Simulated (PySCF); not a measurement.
Match the calculated data to a structure.

All candidates are C7H10OSi.

| technique | computed result |
| --- | --- |
| Triplet | lowest triplet excitation (Tamm–Dancoff): 4.27 eV [TDA wB97X-D/def2-SVPD] |
| Valence photoelectron | vertical ionisation energy: 8.56 eV [ΔSCF wB97X-D/def2-SVPD] |
| Polarisability | 116.4 au [wB97X-D/def2-SVPD] |
| UV, first state | lowest singlet excitation: 5.77 eV (215 nm, f = 0.005) [TDDFT wB97X-D/def2-SVPD] |
| Rotational structure | rotational constants A, B, C: 4.040, 0.475, 0.452 GHz [PBE0-D3(BJ)/def2-SVP] |
| UV, strongest line | among the 10 lowest singlet transitions: S5 at 6.44 eV (192 nm, f = 0.612) [TDDFT wB97X-D/def2-SVPD] |
| 13C NMR | chemical shifts (computed TMS as zero) by class: 148.8 (1 C), 144.5 (1 C), 121.1 (1 C), 117.7 (1 C), 110.9 (1 C), 83.1 (1 C), 27.8 (1 C) ppm [GIAO HF/pcSseg-1] |

Electronic properties: PySCF, gas phase, density fitting. Levels stand in brackets. Geometry: PBE0-D3(BJ)/def2-SVP, one conformer, isolated molecule. Each NMR value is the plain mean over a class of atoms that symmetry, rotation or inversion makes alike.

Question: Which candidate is it?
A. `C#C[SiH2]O/C=C/CC=C`
B. `C#C[SiH2]O/C=C\CC=C`
C. `C#C[C@@H]1C=CC[Si@H]1OC`

Answer: B. It is `C#C[SiH2]O/C=C\CC=C`. Numbering: `[CH:1]#[C:2][SiH2:3][O:4]/[CH:5]=[CH:6]\[CH2:7][CH:8]=[CH2:9]`. Its formula, C7H10OSi, gives 4 degrees of unsaturation: 0 rings and 4 π bonds in the structure found. 7 carbons fall into 7 classes; from least to most shielded: alkene CH carbon [C8] (148.8 ppm), vinylic carbon bearing oxygen [C5] (144.5 ppm), terminal =CH2 carbon [C9] (121.1 ppm), alkene CH carbon [C6] (117.7 ppm), terminal alkyne carbon [C1] (110.9 ppm), alkyne carbon [C2] (83.1 ppm), allylic carbon [C7] (27.8 ppm). The first electron is taken from the HOMO, whose largest Löwdin shares are 0.31 on an alkene CH carbon, 0.25 on the vinylic carbon bearing oxygen, 0.19 on the silyl ether oxygen and 0.05 on an alkene CH carbon. The optimised geometry has point group C1 and is an asymmetric top.

The others, at the same levels:
- `C#C[SiH2]O/C=C/CC=C` fails: its computed 13C shifts are 151.1 (1 C), 149.1 (1 C), 121.7 (1 C), 113.1 (1 C), 110.4 (1 C), 83.9 (1 C), 31.9 (1 C) ppm, strongest line among the 10 lowest singlet transitions is S9 at 7.29 eV (170 nm, f = 0.241) (against S5 at 6.44 eV) and static isotropic polarisability is 112.8 au (against 116.4 au).
- `C#C[C@@H]1C=CC[Si@H]1OC` fails: its computed 13C shifts are 141.4 (1 C), 139.3 (1 C), 86.0 (1 C), 76.5 (1 C), 47.8 (1 C), 13.8 (1 C), 12.5 (1 C) ppm, lowest singlet excitation is 6.22 eV (199 nm, f = 0.012) (against 5.77 eV) and vertical ionisation energy is 9.03 eV (against 8.56 eV).

Each candidate is one conformer, not necessarily the lowest. Dipoles, sizes and rotational constants follow the conformer. The torsions of the flexible species, by atom-mapped SMILES:
- `[CH:1]#[C:2][SiH2:3][O:4]/[CH:5]=[CH:6]\[CH2:7][CH:8]=[CH2:9]`: C2–Si3–O4–C5 -46°, Si3–O4–C5–C6 -161°, C5–C6–C7–C8 -115°, C6–C7–C8–C9 -119°
- `[CH:1]#[C:2][SiH2:3][O:4]/[CH:5]=[CH:6]/[CH2:7][CH:8]=[CH2:9]`: C2–Si3–O4–C5 65°, Si3–O4–C5–C6 -4°, C5–C6–C7–C8 -116°, C6–C7–C8–C9 -119°

The conformers of `C#C[C@@H]1C=CC[Si@H]1OC` aren't listed.

Wall-clock times with 19 atoms in the input: HF/pcSseg-1 NMR shielding (3 runs), 31 to 47 s each; PBE0-D3(BJ)/def2-SVP geometry optimisation, 8 min; TDDFT wB97X-D/def2-SVPD (3 runs), 7.8 to 20 min each. They ran on one thread of various Arm Neoverse and Intel Xeon processors. This isn't a like-for-like benchmark. The hosts were shared with other jobs, which can slow a run.
